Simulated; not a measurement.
Ra XL, configuration [Kr] 4d10 4f3.

Method: scalar-relativistic Kohn-Sham, LB94 model potential, spin-polarised, spherical densities, finite nucleus; open shells are filled with parallel spins first (spin-orbit coupling, left out, can overturn this in heavy ions); Fermi nuclear charge, rms radius 5.7211 fm; computed with a radial shooting solver on a logarithmic mesh with Libxc functionals.

Energy parts (Ry):
part                    energy
kinetic             55969.9140
electron-nucleus  -115352.5900
Hartree             11967.8304
(The LB94 potential has no energy functional, so no total or exchange-correlation energy is given.)

Orbitals (lengths in bohr, moments of r in powers of bohr):
orbital  occ.  eigenvalue (Ry)       <r^4>
1s up       1        -7794.303   2.460e-07
1s down     1        -7794.304   2.460e-07
2s up       1        -1530.116  0.00003438
2s down     1        -1530.128  0.00003438
2p up       3        -1308.819  0.00003001
2p down     3        -1308.829  0.00003001
3s up       1        -467.7221    0.001191
3s down     1        -467.6911    0.001189
3p up       3        -405.3614    0.001363
3p down     3        -405.3122    0.001360
3d up       5        -347.7857    0.001037
3d down     5        -347.7599    0.001034
4s up       1        -192.8105     0.02058
4s down     1        -192.3492     0.02063
4p up       3        -171.0854     0.02597
4p down     3        -170.6515     0.02606
4d up       5        -148.7347     0.02857
4d down     5        -148.3090     0.02870
4f up       3        -126.5461     0.02360
4f down     0        -126.1392     0.02370

The highest occupied level is 4f up at -1721.7 eV. The spin density at the nucleus is -7.16 e/bohr^3 (1s 0.11, 2s 4.08, 3s -50.69, 4s 39.34). Spin moment in Bohr magnetons: 3. Summed over all electrons, <r^2> = 3.323 bohr^2, which gives a Langevin (diamagnetic) susceptibility term of -2.63 x 10^-6 cm^3/mol. For comparison, the ionisation energy in NIST's Atomic Spectra Database is 1750 eV (theoretical). In exact Kohn-Sham theory the highest level is minus the ionisation energy, but local and semilocal functionals leave it too shallow, through self-interaction and a potential that decays too fast; potentials with the right tail come closer. The density falls to 0.001 e/bohr^3 at r = 1.01 bohr.

Time and hardware: the calculation behind this needed 0.32 s (wall time) on one thread (processor not recorded).
